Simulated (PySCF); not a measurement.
PySCF input:

```python
from pyscf import gto, scf, dft

mol = gto.M(
    atom='''
    B     0.40892533   -0.17844453   -0.23361328
    O     1.40812072   -0.53045127   -0.88620567
    Cl   -0.90683721    0.37276952    0.54039957
    H     2.10664022   -1.20124903   -0.92908098
    ''',
    basis='def2-tzvpd',
    charge=1,
    spin=0,
    verbose=4,
)

mf = dft.RKS(mol, xc='m062x').density_fit(auxbasis='def2-universal-jkfit')
mf.grids.level = 4
mf.conv_tol = 1e-9
mf.max_cycle = 100
mf.max_memory = 1500
mf.kernel()
if not mf.converged:
    mf = mf.newton()
    mf.kernel(mf.make_rdm1())
mf.analyze()
```

Q: What final total energy does it print?

A: -560.63620 Eh (M06-2X/def2-TZVPD).

It need not be the lowest isomer of its formula.
